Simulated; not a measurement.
Consider the substitution at a C–Ge bond: `[CH3][GeH]([OH])[SeH]` + `[OH][Ge][SH]` → `C[S][Ge][OH]` + `[OH][GeH2][SeH]`.

Gas-phase electronic energies from the program, PBE0-D4/def2-TZVP geometries. CCSD(T)/CBS is the MP2 limit (def2-TZVPP, def2-QZVPP) plus CCSD(T) − MP2 in def2-TZVPP, frozen cores. DFT in def2-TZVPP. For Ge, Se outer-core shells are correlated without core-valence functions, which leaves a few kJ/mol of doubt a bond. Scalar relativity is left out up to krypton. One conformer a species, not always the lowest.

`[CH3][GeH]([OH])[SeH]`:

```xyz
10

C    -1.050    0.182   -0.995
Ge    0.637   -0.157   -0.110
O     0.371   -1.677    0.779
Se    1.269    1.553    1.389
H    -0.985    1.089   -1.596
H    -1.297   -0.664   -1.638
H    -1.835    0.300   -0.248
H     1.847   -0.290   -1.057
H     1.074   -1.860    1.406
H    -0.031    1.522    2.071
```

`[OH][Ge][SH]`:

Z-matrix (Å, degrees):
```
O
Ge 1 1.782
H 1 0.961 2 117.4
S 2 2.260 1 97.9 3 0.0
H 4 1.343 2 93.6 1 -180.0
```

`C[S][Ge][OH]`:

Z-matrix (Å, degrees):
```
C
S 1 1.814
H 1 1.089 2 109.2
H 1 1.089 2 109.2 3 119.5
H 1 1.092 2 111.2 3 -120.2
Ge 2 2.238 1 100.3 3 120.3
O 6 1.785 2 98.5 1 -180.0
H 7 0.962 6 116.6 2 0.0
```

`[OH][GeH2][SeH]`:

```xyz
7

O     0.104   -1.601    0.171
Ge   -0.424   -0.023   -0.453
Se    0.384    1.726    0.897
H    -0.037   -1.682    1.117
H     0.148    0.022   -1.872
H    -1.955    0.113   -0.399
H     1.780    1.445    0.538
```

Q: Is it downhill or uphill in electronic energy at CCSD(T)/CBS, and by how much? (An estimate is asked.)

A: the program gave: Uphill: ΔE = +13.9 kcal/mol.

Q: What do these levels give: r2SCAN-D4, CCSD/def2-TZVPP, HF/def2-QZVPP, SCS-MP2/def2-QZVPP, HF/CBS(def2), MP2/CBS(def2)? (Estimate.)

A: The calculation gave: r2SCAN-D4 13.3, CCSD/def2-TZVPP 14.7, HF/def2-QZVPP 13.3, SCS-MP2/def2-QZVPP 13.7, HF/CBS(def2) 13.3, MP2/CBS(def2) 14.1 kcal/mol.

Largest T1 diagnostic among the species: 0.015.

In def2-TZVPP, CCSD(T) changes the Hartree–Fock value by +0.9 kcal/mol (the triples alone add −0.3 kcal/mol) and MP2 changes it by +1.1 kcal/mol.

Wall times of runs on species here (5 to 10 atoms): PBE0-D4/def2-TZVPP single point (4 runs), 2.2 to 7.5 s each on 2 to 4 threads; CCSD(T)/def2-QZVPP single point, 15 s on one NVIDIA H100 GPU, with 2 threads; PBE0-D4/def2-TZVP relaxation (4 runs), 20 to 87 s each on 2 to 4 threads, plus one NVIDIA H100 GPU for one of the runs; PBE0-D4/def2-TZVP vibrational analysis (2 runs), 52 s to 2.4 min each on 2 threads. They ran on various AMD EPYC and Arm Neoverse processors (where recorded). Some hosts and some GPUs were shared, so the times are rough. The program was a development build.
